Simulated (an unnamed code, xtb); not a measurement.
## Two isomers of CH12Si4

Structure a: `C[SiH2][SiH]([SiH3])[SiH3]`, a singlet. Structure b: `[SiH3]C[SiH2][SiH2][SiH3]`, a singlet. Both are isolated molecules in the gas phase, relaxed with r2SCAN-D4/def2-SVP; each stands in its lowest conformer found.

Quicker runs give these differences E(b) − E(a): GFN2-xTB −7.1 kcal/mol; HF/STO-3G +6.1 kcal/mol (at GFN2-xTB geometries); r2SCAN-D4/def2-SVP//GFN2-xTB +4.4 kcal/mol.

**Question.** Estimate E(b) − E(a) at the level CCSD(T)/def2-SVP + ΔMP2/def2-TZVPP.

**Answer.** Calculated at CCSD(T)/def2-SVP + ΔMP2/def2-TZVPP: E(b) − E(a) = +2.2 kcal/mol, so structure a lies lower.

The same difference at several levels:

```csv
level,geometry,E(b) − E(a) (kcal/mol),departure from the last row (kcal/mol),"job, with rough time for the two"
GFN2-xTB,GFN2-xTB,−7.1,−9.3,optimisation
HF/STO-3G,GFN2-xTB,+6.1,+4.0,"single point, 0.38 s"
r2SCAN-D4/def2-SVP//GFN2-xTB,GFN2-xTB,+4.4,+2.3,"single point, 3.9 s"
r2SCAN-D4/def2-SVP,r2SCAN-D4/def2-SVP,+4.2,+2.0,"optimisation, 69 s"
HF/def2-SVP,r2SCAN-D4/def2-SVP,+2.0,−0.2,part of the CCSD(T) run
MP2/def2-SVP,r2SCAN-D4/def2-SVP,+2.5,+0.3,part of the CCSD(T) run
CCSD(T)/def2-SVP,r2SCAN-D4/def2-SVP,+3.0,+0.8,single point
CCSD(T)/def2-SVP + ΔMP2/def2-TZVPP,r2SCAN-D4/def2-SVP,+2.2,,"single point, 46 s"
```

As drawn, b has 1 C–Si, 1 Si–H in place of 1 Si–Si, 1 C–H.

GFN2-xTB puts the two in the other order. The largest departure from CCSD(T)/def2-SVP + ΔMP2/def2-TZVPP is that of GFN2-xTB, 9.3 kcal/mol. The last row adds to CCSD(T) the change of the MP2 difference between the two basis sets, here −0.8 kcal/mol.

With thermal terms from frequencies at re-optimised GFN2-xTB minima (ideal gas, soft modes damped towards free rotors, one conformer each, 298.15 K, 1 atm): on the last row, ΔE + ΔZPE = +0.9, ΔH = +0.4, ΔG = +1.9 kcal/mol.

The correlated steps freeze 21 core orbitals. Codes used: unnamed code, xtb 6.7.1; the last row on 4 threads of Arm Neoverse V1 on a shared host.
